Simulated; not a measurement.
Results of a calculation; reference values are marked as such.
All-electron atom: the seaborgium ion Sg0.9+ in [Xe] 4f14 5d10 5f14 6s1.1 6p6 6d4 7s2 (fractional occupations, a model configuration). Level of theory: Dirac Kohn-Sham, LDA (Slater exchange, Perdew-Wang correlation), spin-unpolarised, spherical densities, point nucleus; open shells fill j = l - 1/2 first (a radial shooting solver on a logarithmic mesh with Libxc functionals).

Normalised radial functions P(r) = r R(r) (large component), r in bohr:

```
   r/bohr * 6p1/2, o 6p3/2, + 5f7/2 (the largest magnitude, 1.13, reaches the edge; | marks zero, & curves that meet)
0.0004733                             &
0.0006466                             &*
0.0008834                             &*
 0.001207                             &*
 0.001649                             &*
 0.002252                             &*
 0.003077                             & *
 0.004204                             +o*
 0.005743                             +o *
 0.007846                             + o *
  0.01072                             + o  *
  0.01464                             +  o *
  0.02001                             +   o*
  0.02733                             +   *o
  0.03734                             |&  o
  0.05101                         *   o +
  0.06969                      *  o   |   +
   0.0952                       &     |       +
   0.1301                          o  | *         +
   0.1777                             |    o    *     +
   0.2427                             |     * o   +
   0.3316                     *      o|+
   0.4531             + * o           |
   0.6189  +                   o      |*
   0.8456  +                          |          o         *
    1.155           +                 |                      o  *
    1.578                    +        |               *    o
    2.156                         +   |     *    o
    2.945                            +|*  o
    4.024                             &o
    5.497                             &
     7.51                             &
```

6p1/2: eigenvalue -70.693 eV, 4 radial nodes at r = 0.0402, 0.121, 0.279, 0.608 bohr, <r> = 1.17 bohr, 90 % of the charge inside 1.68 bohr. 6p3/2: eigenvalue -44.674 eV, 4 radial nodes at r = 0.0521, 0.145, 0.325, 0.710 bohr, <r> = 1.42 bohr, 90 % of the charge inside 2.05 bohr. 5f7/2: eigenvalue -38.588 eV, 1 radial node at r = 0.335 bohr, <r> = 0.869 bohr, 90 % of the charge inside 1.34 bohr.

Cost: the run behind this took 0.23 s of wall time on one thread (processor not recorded).
